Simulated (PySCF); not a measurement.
## `FC(F)O/C=C\C(F)(F)F`: 4 charge schemes on one density

Species: C4H3F5O.
Numbering: `[F:1][CH:2]([F:3])[O:4]/[CH:5]=[CH:6]\[C:7]([F:8])([F:9])[F:10]` (hydrogens: H11 on C2; H12 on C5; H13 on C6)

Cartesian coordinates in Å at the GFN2-xTB level; atoms count from 1:
```xyz
13
C4H3F5O angstrom
F     -2.5780    1.3772   -0.4598
C     -2.1822    0.0892   -0.3918
F     -2.6750   -0.5178   -1.4747
O     -0.8260    0.0061   -0.4172
C     -0.1652   -0.1754    0.7526
C      1.1601   -0.1740    0.8203
C      2.0247    0.0481   -0.3851
F      1.7830   -0.8294   -1.3687
F      3.3240   -0.0734   -0.0759
F      1.8719    1.2709   -0.9144
H     -2.6454   -0.3576    0.5105
H     -0.7736   -0.3325    1.6369
H      1.6773   -0.3310    1.7497
```

Density: PBE0/pcSseg-1 (PySCF); schemes: Mulliken, IAO, Hirshfeld and ESP-fitted. Isolated species at its GFN2-xTB geometry (one conformer only).

Task: Atoms with like bonding are taken together and averaged. Do the Mulliken, IAO, Hirshfeld and ESP-fitted schemes agree on where the charge is lowest?

Result: The schemes don't all agree: Mulliken O4 (-0.419); IAO O4 (-0.300); Hirshfeld C6 (-0.108); ESP-fitted C6 (-0.391).

Task: For which atoms does the sign change between the 4 schemes (beyond +0.03 e in one, beyond −0.03 e in another)?

Result: For none.

Task: Tabulate the Mulliken, IAO, Hirshfeld and ESP-fitted charges.

Result: In e; atoms taken as equivalent share a row and are averaged (×n: the atom named and its like, n in all):

```csv
atom,environment,Mulliken,IAO,Hirshfeld,ESP-fitted
F1/F3,fluorine of a CF2 group,-0.269,-0.286,-0.101,-0.202
C2,CHF2 carbon,+0.683,+0.617,+0.216,+0.467
O4,ether oxygen,-0.419,-0.300,-0.097,-0.145
C5,vinylic carbon bearing oxygen,+0.222,+0.083,+0.049,-0.025
C6,alkene CH carbon,-0.358,-0.269,-0.108,-0.391
C7,CF3 carbon,+0.853,+0.808,+0.255,+0.654
F8/F9/F10,fluorine of a CF3 group,-0.268,-0.280,-0.100,-0.202
H11,methine hydrogen,+0.080,+0.130,+0.055,+0.074
H12,vinylic hydrogen,+0.135,+0.155,+0.067,+0.168
H13,vinylic hydrogen,+0.148,+0.188,+0.063,+0.209
```

Mean size of the charges over all atoms: Mulliken 0.326 e, IAO 0.305 e, ESP-fitted 0.242 e, Hirshfeld 0.109 e. Each set sums to the total charge, 0, to within 0.001 e. The Mulliken scheme counts on each atom the diagonal of the density matrix times the overlap matrix over that atom's basis functions.

Task: Sum the charges by element, for elements with more than one atom.

Result: 
| element | atoms | Mulliken | IAO | Hirshfeld | ESP-fitted |
| --- | --- | --- | --- | --- | --- |
| F | 5 | -1.343 | -1.414 | -0.501 | -1.011 |
| C | 4 | +1.400 | +1.240 | +0.412 | +0.705 |
| H | 3 | +0.363 | +0.473 | +0.185 | +0.451 |

Task: How many electrons does the ESP-fitted scheme count on F8?

Result: Its own charge is -0.205 e, so Z − q = 9.205.

The PBE0/pcSseg-1 NMR shielding run behind this (13 atoms in its input) took 51 s on one thread of Arm Neoverse N1, with a peak memory of 0.81 GiB. The host was shared with other jobs, which can slow a run.
